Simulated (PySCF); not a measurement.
C3H7FOSi.
Numbering: `[F:1][C@@H:2]1[CH2:3][CH2:4][O:5][SiH2:6]1` (hydrogens: H7 on C2; H8, H9 on C3; H10, H11 on C4; H12, H13 on Si6)

The same species was optimised twice, with GFN2-xTB and with PBE0-D3(BJ)/def2-SVP (PySCF), and the same property calculations (PySCF, gas phase) were run on both structures.

```csv
coordinate,GFN2-xTB,PBE0-D3(BJ)/def2-SVP,change
O5–Si6 (Å),1.630,1.680,+0.050
C2–Si6 (Å),1.927,1.915,-0.012
C4–O5 (Å),1.412,1.416,+0.004
C2–C3 (Å),1.524,1.522,-0.002
F1–C2 (Å),1.392,1.392,0.000
C3–C4 (Å),1.530,1.530,0.000
C4–O5–Si6 (°),115.2,112.8,-2.4
C3–C2–Si6 (°),102.1,100.0,-2.1
F1–C2–Si6 (°),109.6,108.7,-0.9
C2–Si6–O5 (°),93.8,94.7,+0.9
C2–C3–C4 (°),106.9,107.7,+0.8
C3–C4–O5 (°),109.0,108.4,-0.6
F1–C2–C3 (°),109.4,109.4,0.0
```

Rotational constants: A = 3944, B = 3043, C = 2092 MHz (GFN2-xTB) against A = 3873, B = 3060, C = 2131 MHz (PBE0-D3(BJ)/def2-SVP). Point groups within 0.08 Å: C1 and C1.

On the GFN2-xTB structure: HOMO (eV) -7.99 [PBE0/pcSseg-1]; LUMO (eV) 0.48 [PBE0/pcSseg-1]; dipole (D) 1.60 [PBE0/pcSseg-1]; GIAO shielding of F1 (ppm) 417.0 [PBE0/pcSseg-1]; GIAO shielding of C2 (ppm) 93.8 [PBE0/pcSseg-1]; GIAO shielding of C3 (ppm) 147.6 [PBE0/pcSseg-1]; GIAO shielding of C4 (ppm) 115.8 [PBE0/pcSseg-1]; GIAO shielding of O5 (ppm) 310.6 [PBE0/pcSseg-1]; GIAO shielding of Si6 (ppm) 351.1 [PBE0/pcSseg-1].

Task: What do these properties become on the PBE0-D3(BJ)/def2-SVP structure?

Result: 
```
                                    property          level  on GFN2-xTB  on PBE0-D3(BJ)/def2-SVP  change
                                   HOMO (eV)  PBE0/pcSseg-1        -7.99                    -7.96   +0.03
                                   LUMO (eV)  PBE0/pcSseg-1         0.48                     0.45   -0.03
                                  dipole (D)  PBE0/pcSseg-1         1.60                     1.86   +0.26
energy, GFN2-xTB geometry as zero (kcal/mol)  PBE0/pcSseg-1          0.0                     -2.2    -2.2
                  GIAO shielding of F1 (ppm)  PBE0/pcSseg-1        417.0                    419.2    +2.2
                  GIAO shielding of C2 (ppm)  PBE0/pcSseg-1         93.8                     95.7    +1.9
                  GIAO shielding of C3 (ppm)  PBE0/pcSseg-1        147.6                    145.3    -2.3
                  GIAO shielding of C4 (ppm)  PBE0/pcSseg-1        115.8                    116.3    +0.5
                  GIAO shielding of O5 (ppm)  PBE0/pcSseg-1        310.6                    306.0    -4.6
                 GIAO shielding of Si6 (ppm)  PBE0/pcSseg-1        351.1                    347.0    -4.1
```

The heavy atoms differ by 0.049 Å rms after alignment. Among bonds between heavy atoms O5–Si6 changes most (+0.050 Å). Changes are differences of the printed values. Neither structure is proved a minimum here.

Wall times with 13 atoms in the input: PBE0/pcSseg-1 NMR shielding (2 runs), 14 to 17 s each; PBE0-D3(BJ)/def2-SVP geometry optimisation, 52 s. They ran on one thread of Arm Neoverse V1. Each time covers all that its run computed. The hosts were shared with other jobs.
